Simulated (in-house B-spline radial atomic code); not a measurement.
The outermost shell (largest non-relativistic mean radius) with and without relativity; Dirac values are averaged over j. Computed with an all-electron radial atomic-structure program (B-spline basis): non-relativistic Hartree-Fock and Dirac-Hartree-Fock, averages of the configuration (point nuclei without relativity, finite nuclei with it).

```
 ion           configuration  outermost shell  radius non-relativistic (bohr)  radius Dirac (bohr)  radius change (%)  level non-relativistic (eV)  level Dirac (eV)  spin-orbit splitting (eV)
Tl4+           [Xe] 4f14 5d9               5d                          1.2772               1.2904             1.0289                      -68.911           -67.143                     2.5514
Pb4+          [Xe] 4f14 5d10               5d                            1.24               1.2522            0.98289                      -71.512           -69.678                     2.8628
Bi4+      [Xe] 4f14 5d10 6s1               6s                          2.2112                1.991            -9.9565                      -48.544           -54.524                          -
Po4+      [Xe] 4f14 5d10 6s2                ?                               ?                    ?                  ?                            ?                 ?                          ?
At4+  [Xe] 4f14 5d10 6s2 6p1                ?                               ?                    ?                  ?                            ?                 ?                          ?
Rn4+  [Xe] 4f14 5d10 6s2 6p2               6p                          2.1763               2.0977            -3.6132                      -48.380           -49.802                     5.3028
```

Question: Fill in the row of Po4+.

Answer: outermost shell: 6s; radius non-relativistic (bohr): 2.1288; radius Dirac (bohr): 1.9188; radius change (%): -9.8615; level non-relativistic (eV): -50.824; level Dirac (eV): -57.016.

Question: Fill in the row of At4+.

Answer: outermost shell: 6p; radius non-relativistic (bohr): 2.2718; radius Dirac (bohr): 2.1895; radius change (%): -3.6206; level non-relativistic (eV): -45.700; level Dirac (eV): -47.027; spin-orbit splitting (eV): 4.539.

Question: Which member changes most?

Answer: Bismuth (Bi4+): its 6s shell contracts by 10.0 %.

Cost: 12 timed runs behind this needed 0.08 to 2.8 s of wall time each (median 0.92 s), on one thread (processor not recorded).
